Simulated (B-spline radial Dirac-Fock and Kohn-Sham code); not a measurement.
# Compton profile of Bk⁶³⁺

System: berkelium as Bk⁶³⁺, [Ar] 3d10 4s2 4p4.

Input of the calculation (task.json; shells as n, l, electrons):

```json
{"items": [{
  "Z": 97,
  "q": 63,
  "cfg": [[1, 0, 2], [2, 0, 2], [2, 1, 6], [3, 0, 2], [3, 1, 6], [3, 2, 10], [4, 0, 2], [4, 1, 4]],
  "A": 247,
  "rrms": 5.8153,
  "do": ["scatter"],
  "s": [0.0, 0.09, 0.1, 0.12, 0.15, 0.18, 0.21, 0.26, 0.31, 0.37, 0.44, 0.53, 0.64, 0.76, 0.92, 1.1, 1.32, 1.58, 1.9, 2.28, 2.73, 3.27, 3.93],
  "pz": [0, 0.1, 0.2, 0.3, 0.4, 0.5, 0.6, 0.8, 1.0, 1.2, 1.4, 1.6, 1.8, 2.0, 2.5, 3.0, 4.0, 5.0, 7.0, 10.0, 15.0, 20.0, 30.0, 40.0, 60.0, 100.0],
  "hv_scatter": [1000, 2000, 8047.8, 10000, 30000, 200000, 500000, 1000000]
}]}
```

Launch: `python xray_run.py task.json out`

Model: the impulse approximation on relativistic Hartree-Fock (Dirac-Fock) wave functions, averaged over the configuration. Program: a B-spline atomic structure program. pz is in atomic units of momentum; subshell profiles are per electron, for a selection of subshells; open shells are spread over both j values by their weights.

| pz | J total | J 3s1/2 | J 4s1/2 | J 4p1/2 | J 4p3/2 |
| --- | --- | --- | --- | --- | --- |
| 0 | 1.088 | 0.0524 | 0.0891 | 0.0566 | 0.0610 |
| 0.5 | 1.085 | 0.0522 | 0.0880 | 0.0566 | 0.0609 |
| 0.6 | 1.084 | 0.0521 | 0.0876 | 0.0566 | 0.0609 |
| 0.8 | 1.081 | 0.0519 | 0.0864 | 0.0566 | 0.0609 |
| 1 | 1.078 | 0.0517 | 0.0850 | 0.0566 | 0.0609 |
| 1.2 | 1.074 | 0.0514 | 0.0832 | 0.0565 | 0.0609 |
| 1.4 | 1.068 | 0.0510 | 0.0812 | 0.0565 | 0.0608 |
| 1.6 | 1.063 | 0.0506 | 0.0790 | 0.0564 | 0.0607 |
| 1.8 | 1.056 | 0.0501 | 0.0765 | 0.0563 | 0.0605 |
| 2 | 1.049 | 0.0496 | 0.0738 | 0.0561 | 0.0603 |
| 2.5 | 1.027 | 0.0481 | 0.0665 | 0.0555 | 0.0594 |
| 3 | 1.002 | 0.0464 | 0.0586 | 0.0545 | 0.0579 |
| 4 | 0.9419 | 0.0422 | 0.0429 | 0.0510 | 0.0530 |
| 5 | 0.8736 | 0.0375 | 0.0296 | 0.0454 | 0.0455 |
| 7 | 0.7373 | 0.0274 | 0.0151 | 0.0301 | 0.0272 |
| 10 | 0.5840 | 0.0146 | 0.0122 | 0.0114 | 0.00952 |
| 15 | 0.4128 | 0.00521 | 0.00673 | 0.00554 | 0.00652 |
| 20 | 0.2722 | 0.00421 | 0.00187 | 0.00422 | 0.00357 |
| 30 | 0.1223 | 0.00283 | 0.00123 | 0.000648 | 0.000547 |
| 40 | 0.06290 | 0.000906 | 0.000455 | 0.000340 | 0.000483 |
| 60 | 0.02182 | 0.000137 | 4.83e-05 | 0.000218 | 0.000178 |
| 100 | 0.005431 | 9.68e-05 | 3.28e-05 | 3.63e-05 | 1.47e-05 |

J(0) = 1.088. The 4s1/2 subshell gives the largest part, 16 %.

Mean momentum ⟨p⟩ by subshell (a.u.): 1s1/2 124, 2s1/2 44.0, 2p1/2 56.8, 2p3/2 44.1, 3s1/2 22.1, 3p1/2 26.1, 3p3/2 22.5, 3d3/2 26.8, 3d5/2 25.7, 4s1/2 13.6, 4p1/2 15.3, 4p3/2 13.9.
